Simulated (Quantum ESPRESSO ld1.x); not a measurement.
Task: The uranium ion U67+, configuration [Ar] 3d7. Method: scalar-relativistic Kohn-Sham, PBE, spin-unpolarised, spherical densities, point nucleus; computed with ld1.x of Quantum ESPRESSO 7.5. Some entries of the table are withheld. Estimate them.

orbital,occ.,eigenvalue (eV),<r> (bohr)
1s,2,-120889,0.01363
2s,2,-26376.8,(1)
2p,6,-22700.1,(2)
3s,2,-9774.00,(3)
3p,6,(4),0.1459
3d,7,(5),0.1313

Result: 
(1) 2s <r> (bohr): 0.05705
(2) 2p <r> (bohr): 0.05313
(3) 3s <r> (bohr): 0.1432
(4) 3p eigenvalue (eV): -8733.08
(5) 3d eigenvalue (eV): -7916.63

The run behind this took 0.93 s of wall time on one thread (processor not recorded).
